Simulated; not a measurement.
System: CH7ClOSi2, net charge 0, singlet state. 
Coordinates optimised at B3LYP-D3(BJ)/def2-TZVP:
SMILES: C[SiH](Cl)O[SiH3]
```xyz
12

Si     0.5899     0.0014    -0.7186
C      2.1473    -0.9930    -0.6185
Cl     0.8006     1.7248     0.4194
O     -0.6605    -0.8608    -0.1335
Si    -2.1093    -0.7867     0.6420
H      0.2816     0.4469    -2.0904
H      2.0455    -1.9118    -1.2002
H      2.9923    -0.4259    -1.0127
H      2.3654    -1.2619     0.4163
H     -2.9968     0.1920    -0.0260
H     -1.9090    -0.3891     2.0523
H     -2.7155    -2.1331     0.5817
```

Basis-set convergence of Hartree-Fock and CCSD(T) correlation energies (hartree) with the program. Cores are frozen in the correlated levels unless marked. No spin-orbit coupling. Non-relativistic.

```tsv
basis	functions	E(HF)	E(corr, CCSD(T))
aug-cc-pV(D+d)Z	205	-1154.36459	-0.79259
aug-cc-pV(T+d)Z	418	-1154.44780	-0.95858
aug-cc-pV(Q+d)Z	749	-1154.46572	-1.01275
```

Extrapolating the two largest sets (X = 3 and 4) as X^-3: E(corr) = (64·(-1.01275) - 27·(-0.95858))/37 = -1.0523 Eh, an estimate of the basis-set limit. The largest set recovers 96.2 % of it, the smallest 75.3 %.
